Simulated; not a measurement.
Results of a calculation; reference values are marked as such.
Isoelectronic series with 6 electrons, all held in the configuration [He] 2s2 2p2, which need not be the ground one along the series. Code: a radial shooting solver on a logarithmic mesh with Libxc functionals. Model: Dirac Kohn-Sham, LDA (Slater exchange, Perdew-Wang correlation), spin-unpolarised, spherical densities, finite nucleus; open shells fill j = l - 1/2 first; Fermi nuclear charge, rms radius of each element as measured or else 0.836 A^(1/3) + 0.57 fm. Total energies (hartree) and orbital eigenvalues (eV):

| ion | E (hartree) | 2p1/2 | 2s1/2 |
|---|---|---|---|
| Ba50+ | -4735.8554 | -9627.335 | -9819.976 |
| Pr53+ | -5297.5024 | -10842.69 | -11049.77 |
| Sm56+ | -5896.2918 | -12143.88 | -12366.02 |
| Tb59+ | -6533.7179 | -13534.48 | -13772.46 |
| Er62+ | -7211.2398 | -15018.46 | -15272.94 |
| Lu65+ | -7930.7014 | -16600.30 | -16872.11 |
| W68+ | -8694.1422 | -18285.04 | -18575.16 |
| Ir71+ | -9503.6927 | -20078.35 | -20387.66 |
| Hg74+ | -10361.8437 | -21986.67 | -22316.03 |
| Bi77+ | -11271.4404 | -24017.31 | -24367.61 |
| Rn80+ | -12235.3948 | -26178.64 | -26550.15 |
| Ac83+ | -13258.0565 | -28480.34 | -28874.44 |
| U86+ | -14342.3806 | -30933.40 | -31348.96 |
| Am89+ | -15494.3123 | -33550.96 | -33988.40 |
| Cf92+ | -16719.7189 | -36348.38 | -36807.91 |
| Md95+ | -18023.5889 | -39343.43 | -39821.27 |
| Rf98+ | -19413.8361 | -42557.77 | -43048.77 |
| Bh101+ | -20899.9973 | -46017.72 | -46514.81 |

Time and hardware: 18 timed runs behind this needed 0.03 to 2.9 s of wall time each (median 0.04 s), on one thread of Arm Neoverse V2. The hosts were shared, so the times are rough.
